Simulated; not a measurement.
Born–Oppenheimer molecular dynamics of BBrF2H2 (6 atoms, charge 0, multiplicity 1). It starts at the highest image of a converged band, a first-order saddle point between two minima.

The calculation used an electronic-structure code, RKS PBE/def2-SVP.

```yaml
ensemble: NVE (velocity Verlet)
time_step: 0.5 fs
steps_asked: 200
starting_velocities_drawn_for: 100 K
seed: 6476
```

Frames 2.5 fs apart, positions in Å.

Velocities at 25 fs (Å/ps):

```
B -0.20 8.99 -4.73
F -1.02 -3.21 5.58
F -0.34 2.56 0.08
H 3.30 3.13 0.83
Br 0.21 -0.97 -0.92
H 8.23 -10.13 15.73
```

```xyz
6
Properties=species:S:1:pos:R:3 time_fs=25 energy_less_start_eV=-0.085 T=264
B 0.011 0.401 -0.051
F 0.005 -0.174 1.653
F 1.153 -0.094 -0.529
H -1.058 -0.032 -0.415
Br 0.073 2.329 0.580
H 0.036 0.736 1.963
6
Properties=species:S:1:pos:R:3 time_fs=27.5 energy_less_start_eV=-0.094 T=282
B 0.011 0.423 -0.063
F 0.003 -0.184 1.667
F 1.152 -0.088 -0.529
H -1.052 -0.021 -0.417
Br 0.074 2.327 0.577
H 0.058 0.724 2.008
6
Properties=species:S:1:pos:R:3 time_fs=30 energy_less_start_eV=-0.093 T=280
B 0.011 0.443 -0.074
F 0.000 -0.194 1.683
F 1.151 -0.081 -0.528
H -1.052 -0.002 -0.429
Br 0.074 2.325 0.575
H 0.081 0.714 2.050
6
Properties=species:S:1:pos:R:3 time_fs=32.5 energy_less_start_eV=-0.102 T=298
B 0.013 0.461 -0.086
F -0.002 -0.204 1.699
F 1.149 -0.073 -0.528
H -1.057 0.022 -0.450
Br 0.075 2.323 0.572
H 0.101 0.676 2.075
6
Properties=species:S:1:pos:R:3 time_fs=35 energy_less_start_eV=-0.098 T=290
B 0.014 0.476 -0.098
F -0.004 -0.215 1.717
F 1.147 -0.064 -0.528
H -1.060 0.053 -0.473
Br 0.076 2.322 0.570
H 0.121 0.639 2.095
6
Properties=species:S:1:pos:R:3 time_fs=37.5 energy_less_start_eV=-0.103 T=300
B 0.013 0.489 -0.111
F -0.007 -0.229 1.735
F 1.146 -0.056 -0.528
H -1.060 0.086 -0.497
Br 0.076 2.321 0.567
H 0.144 0.634 2.125
6
Properties=species:S:1:pos:R:3 time_fs=40 energy_less_start_eV=-0.096 T=285
B 0.012 0.499 -0.123
F -0.009 -0.244 1.754
F 1.145 -0.048 -0.528
H -1.058 0.117 -0.521
Br 0.077 2.321 0.564
H 0.164 0.625 2.147
6
Properties=species:S:1:pos:R:3 time_fs=42.5 energy_less_start_eV=-0.099 T=291
B 0.009 0.508 -0.136
F -0.011 -0.258 1.773
F 1.145 -0.039 -0.528
H -1.062 0.138 -0.544
Br 0.078 2.321 0.562
H 0.176 0.590 2.148
6
Properties=species:S:1:pos:R:3 time_fs=45 energy_less_start_eV=-0.095 T=285
B 0.006 0.516 -0.149
F -0.014 -0.274 1.792
F 1.145 -0.032 -0.529
H -1.069 0.147 -0.566
Br 0.079 2.322 0.559
H 0.189 0.569 2.151
6
Properties=species:S:1:pos:R:3 time_fs=47.5 energy_less_start_eV=-0.099 T=290
B 0.001 0.522 -0.163
F -0.017 -0.291 1.812
F 1.146 -0.024 -0.530
H -1.073 0.145 -0.583
Br 0.080 2.324 0.557
H 0.205 0.575 2.162
6
Properties=species:S:1:pos:R:3 time_fs=50 energy_less_start_eV=-0.102 T=297
B -0.005 0.528 -0.178
F -0.019 -0.308 1.831
F 1.147 -0.018 -0.531
H -1.071 0.136 -0.592
Br 0.081 2.326 0.555
H 0.213 0.562 2.160
6
Properties=species:S:1:pos:R:3 time_fs=52.5 energy_less_start_eV=-0.103 T=299
B -0.010 0.533 -0.194
F -0.022 -0.325 1.850
F 1.149 -0.012 -0.532
H -1.066 0.118 -0.597
Br 0.082 2.328 0.553
H 0.213 0.530 2.148
```

Of the whole run (100 fs, mean temperature of the second half 242 K): The conserved energy stayed within 0.022 meV per atom of its start (net change -0.014 meV per atom), so the integration is sound. The kinetic energy rose, since the run started high on the potential surface and went downhill. It ends in pieces (BBrFH + FH), so much of that is their flight and rotation, not heat. A run of 0.1 ps of so small a system gives no equilibrium averages. The orbitals stay closed-shell, which can raise the energy where a bond breaks towards radicals; this wasn't checked here.

Run time: 3.5 min on 2 threads of Arm Neoverse V1, with other jobs on the host, peak memory 0.12 GiB.
